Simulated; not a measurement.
Fm II, 99 electrons, occupied as [Rn] 5f11.5 6d0.5 7s1 (fractional occupations, a model configuration). Calculated with a radial shooting solver on a logarithmic mesh with Libxc functionals: Dirac Kohn-Sham, PBE, spin-unpolarised, spherical densities, finite nucleus; open shells fill j = l - 1/2 first; Fermi nuclear charge, rms radius 5.89 fm (estimated from 0.836 A^(1/3) + 0.57 fm).

X-ray form factor f0, the Fourier transform of the density (f0(0) = 99):

sin(theta)/lambda (1/angstrom),f0 (electrons)
0.05,97.773
0.1,94.559
0.15,90.243
0.2,85.475
0.25,80.623
0.3,75.916
0.4,67.440
0.5,60.427
0.6,54.675
0.8,45.813
1,39.261
1.25,33.010
1.5,27.985
2,20.400

The calculation behind this needed 0.2 s of wall time on one thread (processor not recorded).
